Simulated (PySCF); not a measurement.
**Ge(NCO)H3: computed shieldings and shifts**

Ge(NCO)H3, CH3GeNO.

Geometry (Å), atoms numbered from 1 in this order:
```xyz
7

Ge   -0.0033   -0.0001   -1.0881
N    -0.0156    0.0207    0.7254
C     0.0029    0.0036    1.9194
O     0.0178   -0.0095    3.0901
H     1.4630   -0.0022   -1.5408
H    -0.7345    1.2613   -1.5661
H    -0.7302   -1.2739   -1.5399
```

GIAO calculations in PySCF on the PBE0-D3(BJ)/def2-SVP structure: isolated species, non-relativistic, equivalent atoms averaged; basis pcSseg-1 (pcSseg-2 on Ge).

Problem. Give the isotropic shieldings (ppm) with B3LYP, PBE, PBE0.

Solution. 
```tsv
atoms	environment	B3LYP	PBE	PBE0
Ge1	germanium bonded to N, 3 H	1474	1450	1504
O4	carbonyl oxygen	197.5	192.3	199.0
N2	heterocumulene nitrogen	240.1	239.0	243.0
C3	central carbon of a heterocumulene	52.4	57.4	56.3
H5/H6/H7	hydrogen on a germanium bonded to N	26.32	25.95	26.17
HOMO–LUMO gap (eV)	–	7.93	6.23	8.43
```

Problem. And the chemical shifts, against references computed in the same way?

Solution. 
| atoms | nucleus, reference | B3LYP | PBE | PBE0 |
| --- | --- | --- | --- | --- |
| O4 | 17O, H2O | 136.6 | 142.4 | 135.5 |
| N2 | 15N, NH3 | 23.4 | 26.0 | 22.6 |
| C3 | 13C, TMS | 126.9 | 122.6 | 128.1 |
| H5/H6/H7 | 1H, TMS | 5.06 | 5.25 | 5.09 |

Problem. Which part of the shielding of Ge1 depends on the functional?

Solution. Diamagnetic: B3LYP 2756, PBE 2757, PBE0 2757 ppm; paramagnetic: B3LYP -1282, PBE -1306, PBE0 -1253 ppm. The diamagnetic part, set mainly by inner electrons, hardly moves; the paramagnetic part goes with low-lying magnetically allowed excitations and carries the spread.

Problem. What couplings does PBE/pcJ-1 (pcSseg-1 on Ge) give?

Solution. 1J(N2,C3) = -59.8, 1J(C3,O4) = 22.3, 2J(H5,H6) = 16.7, 2J(N2,H5) = -5.7, 3J(C3,H5) = 2.0 Hz (averaged over equivalent pairs; isotopes 15N, 13C, 17O, 1H).

Relativistic effects, spin–orbit coupling among them, are left out; they matter for Ge and for the light atoms bonded to it. Experimental scales use liquid or dissolved standards, which lie at an offset from isolated NH3 (liquid NH3: subtract about 20 ppm) and H2O (liquid H2O: subtract about 36 ppm).

Wall times with 7 atoms in the input: B3LYP/pcSseg-1 Ge:pcSseg-2 NMR shielding, 5.9 s; PBE0/pcSseg-1 Ge:pcSseg-2 NMR shielding, 8.5 s; PBE/pcSseg-1 Ge:pcSseg-2 NMR shielding, 9.8 s; PBE/pcJ-1 Ge:pcSseg-1 indirect spin-spin coupling, 12 s. They ran on one thread (processor not recorded). This isn't a like-for-like benchmark.
